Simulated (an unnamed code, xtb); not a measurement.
One start relaxed at several levels (xtb for GFN2-xTB, else the unnamed code in def2-TZVP; correlated levels with the program's default frozen cores; the unnamed code runs restricted): hydronium (intended: SMILES [OH3+]), every atom displaced at random, sigma 0.20 A.

```xyz
4

O      0.0118     0.0084     0.2275
H      0.6502    -0.7379     0.0470
H     -0.9258    -0.2318     0.4743
H      0.2639     0.9613    -0.7489
```
Charge +1, spin multiplicity 1.

Bonds are judged by distance (1.2 times the sum of covalent radii, 1.32 for bridging hydrogen, 1.5 where pieces are held stiffly; atoms across a flat four-ring of two O, N, S or halogen bridges, and doubly bridged s-block atoms, are not joined).

```csv
level,first stationary point,lowering from it (kcal/mol),final structure,point group,O–H bonds (Å),lowest mode (cm⁻¹),"rough cost (core-s, shared machine)"
GFN2-xTB,minimum,0.0,same bonds,C3v,0.984,957,-
HF,minimum,0.0,same bonds,C3v,0.961,802,3
MP2,minimum,0.0,same bonds,C3v,0.981,848,10
CCSD(T),minimum,0.0,same bonds,C3v,0.981,869,40
```
